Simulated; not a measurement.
These are the eigenvalues of the occupied orbitals of an atom or ion with whole-number occupations (eV). Calculated with a radial shooting solver on a logarithmic mesh with Libxc functionals: scalar-relativistic Kohn-Sham, PBEsol, spin-polarised, spherical densities, finite nucleus; Fermi nuclear charge, rms radius of each element as measured or else 0.836 A^(1/3) + 0.57 fm.

1s down: -174088.3
1s up: -174088.3
2s up: -34823.61
2s down: -34823.50
2p up: -26841.99
2p down: -26841.89
3s up: -9244.045
3s down: -9244.004
3p up: -7101.987
3p down: -7101.946
3d up: -5696.159
3d down: -5696.084
4s up: -2591.469
4s down: -2591.381
4p up: -1897.084
4p down: -1897.004
4d up: -1361.694
4d down: -1361.599
4f up: -849.1964
4f down: -849.1061
5s up: -655.2400
5s down: -655.0334
5p up: -426.6297
5p down: -426.4489
5d up: -235.4697
5d down: -235.2875
6s up: -122.4070
6s down: -121.4702
6p up: -65.3272
6p down: -63.5028
5f up: -60.4029
5f down: -59.9537
6d up: -22.8020
6d down: -20.2334

Which element is it, and in what charge state? The configuration may be excited. Open shells, if any, are filled with parallel spins first.

Answer. Z = 108, hassium, charge +2: Hs2+ in [Rn] 5f14 6d6. The list shows which subshells hold electrons but not how many an open one holds; the 1s level, -6397.6 hartree, gives Z - s = 113.1 by -(Z - s)^2/2, which with screening and relativity narrows Z to a few neighbours, and the depths of the outer levels then fix element, charge and occupations together.

Timing: the calculation behind this took 0.34 s on one thread (processor not recorded).
